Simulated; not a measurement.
Input (B97M-V/def2-TZVPD):

Input:
```yaml
crystal:
  periodic: [false, false, false]
  atoms:
    - {symbol: C, position_ang: [2.94221245, 0.59951486, -0.22621355]}
    - {symbol: C, position_ang: [2.25999723, -0.77323867, -0.09438751]}
    - {symbol: C, position_ang: [1.21942471, -0.82111382, 0.96964766]}
    - {symbol: C, position_ang: [-0.22832096, -0.96955145, 0.66128513]}
    - {symbol: C, position_ang: [-0.86345207, 0.30132387, 0.05724375]}
    - {symbol: C, position_ang: [-2.33495867, 0.10806597, -0.27814118]}
    - {symbol: O, position_ang: [-2.95200825, 1.28724745, -0.78409585]}
    - {symbol: H, position_ang: [2.21793219, 1.37328332, -0.48633969]}
    - {symbol: H, position_ang: [3.41268976, 0.88949472, 0.71531937]}
    - {symbol: H, position_ang: [3.71542138, 0.58051874, -0.99756031]}
    - {symbol: H, position_ang: [1.81734488, -1.05201025, -1.05579387]}
    - {symbol: H, position_ang: [3.03922199, -1.51985083, 0.10958642]}
    - {symbol: H, position_ang: [1.52033001, -0.59694683, 1.98718774]}
    - {symbol: H, position_ang: [-0.78120258, -1.23964608, 1.56525727]}
    - {symbol: H, position_ang: [-0.37222025, -1.79151662, -0.05272865]}
    - {symbol: H, position_ang: [-0.76126507, 1.13534678, 0.75552475]}
    - {symbol: H, position_ang: [-0.31902824, 0.57889712, -0.85214659]}
    - {symbol: H, position_ang: [-2.89532945, -0.14857761, 0.62282761]}
    - {symbol: H, position_ang: [-2.45205495, -0.72514251, -0.98389557]}
    - {symbol: H, position_ang: [-2.49518971, 1.54816575, -1.59107750]}
basis:
  gaussian:
    orbitals: def2-TZVPD
hamiltonian:
  xc: {name: B97M-V}
magnetization: {spin_polarized: true, initial_magnetization: 1}
output: {forces: true}
```

Output:

```
Functional definition: B97M-V
integrals: 0.48 GiB planned
1891 factors; their error is unknown
0.62 GiB of the device are held for the grids
2.70 GiB of device memory are held for the factors and their scratch space
mean field: 4.62 GiB planned
mean field evaluation 1: about -8465.3155 eV, gradient 6.0e1 eV
mean field evaluation 2: about -8439.9019 eV, gradient 9.2e1 eV
mean field evaluation 4: about -8482.3538 eV, gradient 6.2e0 eV
mean field evaluation 8: about -8482.5229 eV, gradient 3.2e-1 eV
mean field evaluation 16: about -8482.4314 eV, gradient 1.7e-3 eV
mean field -8482.43133740 eV, -311.7236020511 hartree, gradient 8.4e-5 eV, S^2 0.755201; 0 other end points of the search recorded, 0 dependent functions left out
the calculation of the forces begins
reference -8482.43143764 eV, -311.7236057346 hartree; 29, 28 occupied and 350, 351 virtual orbitals, 1891 factors
Total energy: -8482.43143764 eV, -311.7236057346 hartree
Atom 0 at     2.942212     0.599515    -0.226214 Å, force    -0.063635    -0.153037     0.020859 eV/Å
Atom 1 at     2.259997    -0.773239    -0.094388 Å, force    -0.043190     0.136845     0.101996 eV/Å
Atom 2 at     1.219425    -0.821114     0.969648 Å, force    -0.034348     0.055647    -0.133321 eV/Å
Atom 3 at    -0.228321    -0.969551     0.661285 Å, force     0.068901     0.146388    -0.021675 eV/Å
Atom 4 at    -0.863452     0.301324     0.057244 Å, force    -0.106124    -0.136511     0.036949 eV/Å
Atom 5 at    -2.334959     0.108066    -0.278141 Å, force     0.141080     0.092575    -0.043475 eV/Å
Atom 6 at    -2.952008     1.287247    -0.784096 Å, force     0.142822    -0.119124     0.005789 eV/Å
Atom 7 at     2.217932     1.373283    -0.486340 Å, force     0.081825    -0.087426     0.034252 eV/Å
Atom 8 at     3.412690     0.889495     0.715319 Å, force    -0.063420    -0.033966    -0.119204 eV/Å
Atom 9 at     3.715421     0.580519    -0.997560 Å, force    -0.095150     0.010594     0.101358 eV/Å
Atom 10 at     1.817345    -1.052010    -1.055794 Å, force     0.026543     0.017376     0.087056 eV/Å
Atom 11 at     3.039222    -1.519851     0.109586 Å, force    -0.074463     0.076291    -0.034086 eV/Å
Atom 12 at     1.520330    -0.596947     1.987188 Å, force    -0.024746    -0.026232    -0.103453 eV/Å
Atom 13 at    -0.781203    -1.239646     1.565257 Å, force     0.040162     0.025342    -0.094194 eV/Å
Atom 14 at    -0.372220    -1.791517    -0.052729 Å, force     0.000996     0.070825     0.044383 eV/Å
Atom 15 at    -0.761265     1.135347     0.755525 Å, force    -0.000405    -0.072294    -0.066741 eV/Å
Atom 16 at    -0.319028     0.578897    -0.852147 Å, force    -0.034193    -0.013224     0.065668 eV/Å
Atom 17 at    -2.895329    -0.148578     0.622828 Å, force     0.059811     0.040900    -0.113230 eV/Å
Atom 18 at    -2.452055    -0.725143    -0.983896 Å, force     0.014991     0.071584     0.081489 eV/Å
Atom 19 at    -2.495190     1.548166    -1.591077 Å, force    -0.037455    -0.102551     0.149580 eV/Å
Dipole moment:     0.278402    -0.138390    -0.139869 e Å
```

It need not be the lowest isomer of its formula.
